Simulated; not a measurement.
`Cl[SiH]1CN1` + `BN` → `BN[SiH]1CN1` + HCl  (ligand exchange at the Si–Cl bond)

Program: an electronic-structure code. Geometries: PBE0-D4/def2-TZVP. ΔE: electronic, gas phase. CCSD(T)/CBS adds triple-zeta CCSD(T) − MP2 to the extrapolated MP2 energy (def2 sets, frozen cores). This one scheme is used for every species. Functionals use def2-TZVPP. B3LYP here is the variant with VWN-RPA as its local correlation; programs differ in this. One conformer a species, not always the lowest.

`Cl[SiH]1CN1`:

Cartesian coordinates in Å:
```
Cl -1.341 -1.839 -1.154
Si -0.441 -0.756 0.329
C 0.899 0.386 -0.129
N -0.434 0.934 0.310
H -0.648 -1.458 1.606
H 1.733 0.670 0.508
H 1.130 0.456 -1.192
H -0.898 1.607 -0.278
```

`BN`:

Z-matrix (Å, degrees):
```
B
N 1 1.385
H 1 1.197 2 119.0
H 1 1.197 2 119.0 3 -180.0
H 2 1.006 1 123.2 3 -0.0
H 2 1.006 1 123.2 3 180.0
```

`BN[SiH]1CN1`:

```xyz
12

B    -1.153   -1.593   -1.491
N    -0.338   -0.517   -1.117
Si   -0.143    0.100    0.484
C     1.390    0.814    1.166
N     0.322    1.728    0.625
H    -1.195   -1.937   -2.637
H    -1.797   -2.150   -0.648
H     0.196   -0.054   -1.840
H    -1.131   -0.548    1.366
H     2.337    0.878    0.634
H     1.523    0.801    2.249
H    -0.013    2.477    1.209
```

HCl:

Z-matrix (Å, degrees):
```
Cl
H 1 1.279
```

```tsv
level	ΔE (kcal/mol)	difference from CCSD(T)/CBS
PBE-D4	12.5	2.1
r2SCAN-D4	12.0	1.6
PBE0-D4	12.0	1.6
B3LYP-D4	11.2	0.8
ωB97X-V	11.2	0.8
ωB97M-V	11.4	1.0
PBE	13.0	2.6
r2SCAN	12.2	1.8
HF/def2-TZVPP	10.7	0.3
MP2/def2-TZVPP	10.5	0.1
CCSD(T)/def2-TZVPP	9.8	-0.6
HF/def2-QZVPP	10.5	0.1
MP2/def2-QZVPP	10.8	0.4
SCS-MP2/def2-QZVPP	10.5	0.1
MP2/CBS(def2)	11.1	0.7
CCSD/CBS(def2)	10.3	-0.1
CCSD(T)/CBS	10.4	0
```

Largest T1 diagnostic among the species: 0.013.

The D4 term adds −0.9 kcal/mol with B3LYP and −0.5 kcal/mol with PBE0; it sums over pairs of atoms, weighted by their polarisabilities, and B3LYP, whose exchange is more repulsive, gets the larger term.

CCSD(T)/CBS has its own doubt, a few kJ/mol and more with outer-core shells, so smaller differences from it don't rank the levels.

Wall-clock times of runs on species here (2 to 12 atoms): PBE-D4/def2-TZVPP single point (4 runs), 0.25 to 3.1 s each on 2 to 4 threads; PBE0-D4/def2-TZVPP single point (4 runs), 0.2 to 3.6 s each on 2 to 4 threads; r2SCAN-D4/def2-TZVPP single point (4 runs), 0.6 to 5.5 s each on 2 to 4 threads; PBE0-D4/def2-TZVP vibrational analysis (3 runs), 1.5 s to 2.3 min each on 2 threads; PBE0-D4/def2-TZVP relaxation (4 runs), 0.65 to 37 s each on 2 to 4 threads; MP2/def2-QZVPP single point (2 runs), 21 to 33 s each on 2 to 4 threads. They ran on Arm Neoverse V1 or Intel Xeon Platinum 8259CL (where recorded). Some hosts were shared, and the program was a development build.
